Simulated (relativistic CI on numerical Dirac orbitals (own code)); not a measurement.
# Level scheme of Cf X

These numbers are calculated, not measured: Dirac-Coulomb-Breit CI, KLI orbitals optimised for each configuration, a model potential for QED, unscaled Slater integrals (own radial code, finite nucleus).

Configurations in the expansion (outside the closed core [Xe] 4f14 5d10 6s2): 5f⁷6p², 5f⁸7s. The list is cut by size and lacks configurations that can hold low levels.

```
No.  Configuration  Term     J  E (cm⁻¹)   %  Landé g          jj configuration (%)
 41         5f⁷6p²   ⁴N°  21/2   69237.4  23    1.059  5f5/2^4 5f7/2^3 6p1/2^2 (69)
 42         5f⁷6p²   ⁴H°   9/2   69550.9  13    1.094  5f5/2^4 5f7/2^3 6p1/2^2 (55)
 43         5f⁷6p²   ⁶H°   5/2   69662.4  13    0.993  5f5/2^3 5f7/2^4 6p1/2^2 (46)
 44         5f⁷6p²   ⁴H°   9/2   70851.9  13    1.139  5f5/2^4 5f7/2^3 6p1/2^2 (45)
 45         5f⁷6p²   ⁴N°  17/2   71312.8  16    1.026  5f5/2^3 5f7/2^4 6p1/2^2 (59)
 46         5f⁷6p²   ⁴P°   3/2   71385.9  14    1.464  5f5/2^5 5f7/2^2 6p1/2^2 (43)
 47         5f⁷6p²   ⁶H°   7/2   71439.8  18    1.038  5f5/2^4 5f7/2^3 6p1/2^2 (56)
 48         5f⁷6p²   ⁴H°   7/2   72454.6  11    1.089  5f5/2^3 5f7/2^4 6p1/2^2 (36)
 49         5f⁷6p²   ⁶G°  11/2   73216.6  12    1.158  5f5/2^3 5f7/2^4 6p1/2^2 (43)
 50         5f⁷6p²   ⁶F°   3/2   73747.8  18    1.144  5f5/2^3 5f7/2^4 6p1/2^2 (60)
 51         5f⁷6p²   ⁴H°  11/2   73866.0  14    1.071  5f5/2^4 5f7/2^3 6p1/2^2 (54)
 52         5f⁷6p²   ⁴L°  15/2   74074.5  14    1.083  5f5/2^4 5f7/2^3 6p1/2^2 (75)
 53         5f⁷6p²   ⁴I°   9/2   75781.4  17    1.018  5f5/2^4 5f7/2^3 6p1/2^2 (66)
 54         5f⁷6p²   ⁴D°   1/2   75823.7  39   -0.105  5f5/2^3 5f7/2^4 6p1/2^2 (43)
 55         5f⁷6p²   ⁴H°  13/2   75964.9  17    1.108  5f5/2^4 5f7/2^3 6p1/2^2 (65)
 56         5f⁷6p²   ⁴L°  19/2   76058.9  24    1.090  5f5/2^3 5f7/2^4 6p1/2^2 (63)
 57         5f⁷6p²   ⁴G°   5/2   76333.7  17    1.079  5f5/2^5 5f7/2^2 6p1/2^2 (34)
 58         5f⁷6p²   ⁴I°  15/2   76451.3  18    1.103  5f5/2^4 5f7/2^3 6p1/2^2 (82)
 59         5f⁷6p²   ⁴H°  11/2   76598.5  13    1.127  5f5/2^4 5f7/2^3 6p1/2^2 (57)
 60         5f⁷6p²   ⁴I°  13/2   76871.8  18    1.095  5f5/2^4 5f7/2^3 6p1/2^2 (56)
 61         5f⁷6p²   ⁴G°   7/2   77283.5  17    1.044  5f5/2^4 5f7/2^3 6p1/2^2 (53)
 62         5f⁷6p²   ⁴G°   9/2   77585.1  14    1.033  5f5/2^4 5f7/2^3 6p1/2^2 (75)
 63         5f⁷6p²   ⁴L°  17/2   77700.0  17    1.055  5f5/2^4 5f7/2^3 6p1/2^2 (62)
 64         5f⁷6p²   ⁴L°  13/2   78128.0  16    0.997  5f5/2^4 5f7/2^3 6p1/2^2 (57)
 65         5f⁷6p²   ⁴G°   5/2   78259.1  30    0.693  5f5/2^4 5f7/2^3 6p1/2^2 (49)
 66         5f⁷6p²   ⁴K°  11/2   79327.7  15    1.053  5f5/2^3 5f7/2^4 6p1/2^2 (49)
 67         5f⁷6p²   ⁴H°  13/2   79677.3  15    1.189  5f5/2^3 5f7/2^4 6p1/2^2 (54)
 68         5f⁷6p²   ⁴G°   7/2   80809.2  16    1.040  5f5/2^4 5f7/2^3 6p1/2^2 (50)
 69         5f⁷6p²   ⁴D°   3/2   80896.5  20    1.091  5f5/2^4 5f7/2^3 6p1/2^2 (32)
 70         5f⁷6p²   ⁴M°  19/2   81187.9  16    1.058  5f5/2^4 5f7/2^3 6p1/2^2 (68)
```

Energies count from the lowest computed level; ° marks odd parity. Filled j subshells are mostly left out of the jj labels.

The mean weight of the leading LS term, summed over parents, in these 30 levels is 17 %, and that of the leading jj configuration (from the same eigenvectors) 55 %, so jj coupling describes them better and the LS labels are nominal.

At this charge energies of transitions that change n are usually good to better than 1 %, and those within a shell (Δn = 0) to a few per cent. Terms inside the open d or f shell come out 10 to 20 % too wide with unscaled integrals. Levels and lines within the n = 5 or 6 shells can be off by up to 10 % or somewhat more, and those that change n by about 2 %, since core polarisation is missing.

LS names give the leading component of a level, which can be under half, so a name can repeat, a term be missing and a line seem to break the LS rules.

Time and hardware: the calculation behind this needed 27 s (wall time) on one thread (processor not recorded).
